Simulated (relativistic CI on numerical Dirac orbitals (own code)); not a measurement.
## Calculated levels, Es XVIII

Calculated at this level of theory: Dirac-Coulomb-Breit CI, orbitals from a KLI potential per configuration, model QED (radiative potential, 1s self-energy scaled to tabulated hydrogen-like ionisation energies), unscaled Slater integrals (own radial code, finite nucleus).

Configuration list (outside the closed core [Xe] 4f14): 5d10 5f2 6s2, 5d10 5f 6s2 6p, 5d10 5f4, 5d10 5f2 6s 6p, 5d10 5f3 6s, 5d10 5f 6s 6p2, 5d10 5f3 6p, 5d10 5f2 6s 6d, 5d10 6s2 6p 6d, 5d10 5f 6s2 5g, 5d10 5f 6s2 6d, 5d9 5f3 6s2, 5d10 6s2 6p 7s, 5d10 5f2 6s 6f, 5d10 6s2 5g 6p, 5d10 5f3 6d, 5d10 5f 6s2 7s, 5d10 5f2 6p 6d, 5d10 5f2 6s 6g, 5d10 5f3 7s, 5d10 5f 6s2 6f, 5d10 5f 6s2 7p, 5d10 5f 6s 6p 6f, 5d10 5f3 5g, 5d10 6s2 6p2, 5d10 6s 6p3, 5d10 6s 6p2 6d, 5d10 5f2 6p2, 5d10 5f 6p3, 5d10 5f 5g 6p2, 5d10 5f 6p2 6d, 5d10 6s2 6d2, 5d10 6s 6p 6d2, 5d10 6s 6d3, 5d10 5f 6s 6p 6d, 5d10 5f 6p 6d2, 5d10 6s 5g 6p 6d, 5d10 5f2 6d2, 5d10 5f 5g 6d2, 5d10 5f 6d3, 5d10 6s2 5g2, 5d10 6s 5g2 6p, 5d10 6s 5g2 6d, 5d10 6s2 6p 6f, 5d10 6s 6p2 6f, 5d10 6s 6p 6d 6f, 5d10 6s2 6f2, 5d10 6s 6p 6f2, 5d10 6s 6d 6f2, 5d10 5f 6s 6p 7s, 5d10 6s 6p2 7s, 5d10 5f 6p2 7s, 5d10 5f 6p 6d 7s, 5d10 6s 5g 6p 7s, 5d10 6s 6p 6d 7s, 5d10 5f 6s 5g 6p, 5d10 6s 5g 6p2, 5d10 5f 5g 6p 6d. Double excitations out of closed p, d and f shells are left out; levels of such configurations are missing from the list, as are those of other unlisted configurations, and high levels can miss mixing partners. Some configurations lack a partner that the ground configuration has and come out too high, among them 5d9 5f3 6s2, 5d10 5f 6s2 6f, 5d10 5f 6s2 7p, 5d10 5f 6s2 7s, 5d10 5f2 6s 6f.

The lowest level is 5d10 5f2 6s2 3H_4, with 82 % of that term; Hund's rules for 5d10 5f2 6s2 give 3H with J = 4, in agreement.

| No. | Configuration | Term | J | E (cm⁻¹) | % | Landé g | jj configuration (%) |
| --- | --- | --- | --- | --- | --- | --- | --- |
| 1 | 5d10 5f2 6s2 | 3H | 4 | 0.0 | 82 | 0.837 | 5f5/2^2 (97) |
| 2 | 5d10 5f2 6s2 | 3F | 2 | 8153.7 | 70 | 0.753 | 5f5/2^2 (83) |
| 3 | 5d10 5f2 6s2 | 3H | 5 | 20338.0 | 99 | 1.032 | 5f5/2 5f7/2 (99) |
| 4 | 5d10 5f 6s2 6p | 3G | 3 | 22551.3 | 54 | 0.889 | 5f5/2 6p1/2 (74) |
| 5 | 5d10 5f2 6s2 | 1G | 4 | 24090.1 | 42 | 1.062 | 5f5/2 5f7/2 (90) |
| 6 | 5d10 5f2 6s2 | 3F | 3 | 27380.7 | 71 | 1.025 | 5f5/2 5f7/2 (71) |
| 7 | 5d10 5f2 6s2 | 3H | 6 | 35881.4 | 85 | 1.142 | 5f7/2^2 (51) |
| 8 | 5d10 5f 6s2 6p | 3F | 2 | 36087.0 | 37 | 0.844 | 5f5/2 6p1/2 (76) |
| 9 | 5d10 5f2 6s2 | 3P | 0 | 36247.3 | 70 |  | 5f5/2^2 (78) |
| 10 | 5d10 5f2 6s2 | 3P | 2 | 45478.6 | 41 | 1.168 | 5f5/2 5f7/2 (71) |
| 11 | 5d10 5f2 6s2 | 3F | 4 | 48542.4 | 63 | 1.159 | 5f7/2^2 (92) |
| 12 | 5d10 5f2 6s2 | 3P | 1 | 52019.1 | 99 | 1.500 | 5f5/2 5f7/2 (99) |
| 13 | 5d10 5f 6s2 6p | 3D | 3 | 52407.2 | 48 | 1.184 | 5f7/2 6p1/2 (96) |
| 14 | 5d10 5f2 6s2 | 1I | 6 | 57813.8 | 85 | 1.022 | 5f5/2 5f7/2 (51) |
| 15 | 5d10 5f 6s2 6p | 3G | 4 | 58479.2 | 37 | 1.076 | 5f7/2 6p1/2 (84) |
| 16 | 5d10 5f2 6s2 | 3P | 2 | 69327.3 | 55 | 1.264 | 5f7/2^2 (91) |
| 17 | 5d10 6s2 6p2 | 3P | 0 | 69519.8 | 53 |  | 6p1/2^2 (76) |
| 18 | 5d10 5f2 6s2 | 1S | 0 | 109209.6 | 81 |  | 5f7/2^2 (75) |
| 19 | 5d10 5f3 6s | 5I° | 4 | 197311.6 | 73 | 0.641 | 5f5/2^3 6s (74) |
| 20 | 5d10 5f3 6s | 5I° | 5 | 205467.0 | 70 | 0.923 | 5f5/2^3 6s (59) |
| 21 | 5d10 5f2 6s 6p | 5I° | 4 | 209360.6 | 52 | 0.706 | 5f5/2^2 6s 6p1/2 (87) |
| 22 | 5d10 5f2 6s 6p | 5G° | 2 | 214720.3 | 24 | 0.892 | 5f5/2^2 6s 6p1/2 (52) |
| 23 | 5d10 5f3 6s | 5F° | 1 | 215632.7 | 50 | 0.292 | 5f5/2^3 6s (68) |
| 24 | 5d10 5f3 6s | 5I° | 6 | 218028.1 | 88 | 1.072 | 5f5/2^2 5f7/2 6s (81) |
| 25 | 5d10 5f2 6s 6p | 5G° | 2 | 219978.4 | 19 | 0.832 | 5f5/2^3 6s (48) |
| 26 | 5d10 5f2 6s 6p | 5I° | 5 | 224774.3 | 47 | 0.956 | 5f5/2^2 6s 6p1/2 (65) |
| 27 | 5d10 5f3 6s | 5I° | 5 | 226268.6 | 21 | 1.022 | 5f5/2^2 5f7/2 6s (54) |
| 28 | 5d10 5f2 6s 6p | 5G° | 3 | 227289.8 | 29 | 1.013 | 5f5/2^2 5f7/2 6s (35) |
| 29 | 5d10 5f3 6s | 5S° | 2 | 228300.4 | 37 | 1.466 | 5f5/2^2 5f7/2 6s (67) |
| 30 | 5d10 5f3 6s | 5I° | 7 | 228916.5 | 87 | 1.160 | 5f5/2 5f7/2^2 6s (56) |
| 31 | 5d10 5f3 6s | 3G° | 4 | 229252.2 | 22 | 1.043 | 5f5/2^2 5f7/2 6s (63) |
| 32 | 5d10 5f3 6s | 5F° | 3 | 229755.5 | 47 | 1.148 | 5f5/2^2 5f7/2 6s (41) |
| 33 | 5d10 5f2 6s 6p | 5H° | 3 | 234128.8 | 44 | 0.681 | 5f5/2^2 6s 6p1/2 (83) |
| 34 | 5d10 5f3 6s | 5G° | 2 | 234190.9 | 54 | 0.512 | 5f5/2^3 6s (41) |
| 35 | 5d10 5f3 6s | 3I° | 5 | 234948.0 | 29 | 1.071 | 5f5/2^2 5f7/2 6s (59) |
| 36 | 5d10 5f2 6s 6p | 3G° | 4 | 236732.2 | 24 | 1.006 | 5f5/2^2 6s 6p1/2 (58) |
| 37 | 5d10 5f3 6s | 5I° | 8 | 238589.2 | 77 | 1.218 | 5f5/2 5f7/2^2 6s (49) |
| 38 | 5d10 5f3 6s | 3I° | 5 | 238861.2 | 25 | 1.042 | 5f5/2 5f7/2 6s 6p1/2 (44) |
| 39 | 5d10 5f3 6s | 5F° | 4 | 239333.2 | 34 | 1.094 | 5f5/2^2 5f7/2 6s (45) |
| 40 | 5d10 5f3 6s | 5F° | 1 | 240230.6 | 39 | 0.675 | 5f5/2^2 5f7/2 6s (64) |
| 41 | 5d10 5f3 6s | 5F° | 2 | 240556.9 | 25 | 1.147 | 5f5/2^2 5f7/2 6s (47) |
| 42 | 5d10 5f3 6s | 3K° | 6 | 240886.0 | 28 | 1.043 | 5f5/2^2 5f7/2 6s (69) |
| 43 | 5d10 5f3 6s | 5G° | 4 | 242155.0 | 21 | 1.108 | 5f5/2 5f7/2 6s 6p1/2 (47) |
| 44 | 5d10 5f3 6s | 5G° | 3 | 242304.8 | 40 | 0.944 | 5f5/2^2 5f7/2 6s (52) |
| 45 | 5d10 5f3 6s | 5G° | 4 | 244270.1 | 34 | 1.125 | 5f5/2^2 5f7/2 6s (54) |

Energies count from the lowest computed level; ° marks odd parity. Filled j subshells are mostly left out of the jj labels.

The mean weight of the leading LS term, summed over parents, in these 45 levels is 51 %, and that of the leading jj configuration (from the same eigenvectors) 67 %, so jj coupling describes them better and the LS labels are nominal.

At this charge transitions that keep the count of f electrons are usually good to a few per cent. Terms inside the open d or f shell come out 10 to 20 % too wide with unscaled integrals. Levels that differ in their count of f electrons can be misplaced by several ten thousand cm⁻¹, since the correlation energy of f electrons is missing or only estimated; rates across such gaps can be off by orders of magnitude.

Landé's interval rule says that E(J) − E(J−1) = AJ with one A. For the ground term the intervals give A = 4067.6, 2590.6 cm⁻¹ for J = 5, 6; the multiplet is regular.

LS names give the leading component of a level, which can be under half, so a name can repeat, a term be missing and a line seem to break the LS rules.

Timing: the calculation behind this took 19 s of wall time on one thread of Arm Neoverse V1. The host was shared with other jobs, which can slow a run.
